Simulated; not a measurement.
CoC₄O₄, that is [Co(CO)4]- with one electron fewer, relaxed as a doublet with UKS r2SCAN-D4/def2-SVPD, starting from the r2SCAN-D4/def2-SVPD geometry of the charge -1 singlet. Force threshold 0.02 eV/Å.

The relaxation made no stability test and no search for a lower SCF solution. No other spin state of charge 0 was run.

Start:

Cartesian coordinates in Å:
```
Co 0.000 0.001 0.000
C 0.872 -1.051 1.108
O 1.449 -1.751 1.843
C -0.789 1.284 0.909
O -1.313 2.136 1.512
C -1.210 -0.937 -0.865
O -2.013 -1.561 -1.439
C 1.128 0.706 -1.151
O 1.876 1.173 -1.917
```

```tsv
step	energy (eV)	largest force component (eV/Å)	SCF passes
1	-49944.8783	3.794	83
2	-49945.3749	1.099	32
3	-49945.4361	0.455	32
4	-49945.4513	0.111	25
5	-49945.4537	0.056	26
6	-49945.4564	0.130	26
7	-49945.4570	0.088	27
8	-49945.4577	0.025	26
9	-49945.4577	0.002	29
```

Force components are those of the run's own axes.

End:

Cartesian coordinates in Å:
```
Co -0.150 0.180 -0.190
C 0.746 -0.899 0.947
O 1.315 -1.584 1.668
C -0.826 1.355 1.021
O -1.234 2.075 1.815
C -1.283 -1.051 -0.900
O -1.981 -1.857 -1.323
C 1.252 0.729 -1.209
O 2.161 1.052 -1.829
```

By distances, no bond broke or formed. The bond that changes most is Co1–C6, from 1.76 to 1.82 Å (atoms count from 1).

No frequencies were taken in this run, so the end may be a saddle point.

Hardware: 4 threads of Arm Neoverse V1 on a shared host. Wall time 73 s.
